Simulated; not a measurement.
Values are calculated unless marked as measured or tabulated.
Ac III, configuration [Xe] 4f14 5d10 6s1.75 6p6 7s1 7p0.25 (fractional occupations, a model configuration). Code: a radial shooting solver on a logarithmic mesh with Libxc functionals. Model: scalar-relativistic Kohn-Sham, XLYP, spin-polarised, spherical densities, finite nucleus; open shells are filled with parallel spins first (spin-orbit coupling, left out, can overturn this in heavy ions); Fermi nuclear charge, rms radius 5.6697 fm.

Normalised radial functions P(r) = r R(r), r in bohr:

r           6p up    6d up
0.00205    0.0058   0.0000
0.002823   0.0096   0.0001
0.003888   0.0158   0.0002
0.005355   0.0257   0.0005
0.007374   0.0410   0.0013
0.01016    0.0632   0.0029
0.0141     0.0936   0.0065
0.01941    0.1269   0.0139
0.02673    0.1518   0.0281
0.03682    0.1450   0.0528
0.0507     0.0784   0.0888
0.06982   -0.0534   0.1264
0.09693   -0.1900   0.1367
0.1335    -0.1854   0.0771
0.1838     0.0333  -0.0591
0.2531     0.2800  -0.1848
0.3486     0.1994  -0.1511
0.4801    -0.2213   0.0747
0.6611    -0.4542   0.2944
0.9178    -0.0681   0.2405
1.264      0.5785  -0.1071
1.741      0.8572  -0.4973
2.397      0.6318  -0.6665
3.301      0.2684  -0.5553
4.546      0.0617  -0.2984
6.311      0.0059  -0.0893
8.69       0.0002  -0.0135
11.97      0.0000  -0.0008

6p up: eigenvalue -34.987 eV, 4 radial nodes at r = 0.0622, 0.177, 0.411, 0.949 bohr, <r> = 1.93 bohr, 90 % of the charge inside 2.77 bohr. 6d up (empty): eigenvalue -15.237 eV, 3 radial nodes at r = 0.162, 0.439, 1.16 bohr, <r> = 2.87 bohr, 90 % of the charge inside 4.24 bohr.

Cost: the calculation behind this took 0.44 s (wall time) on one thread (processor not recorded).
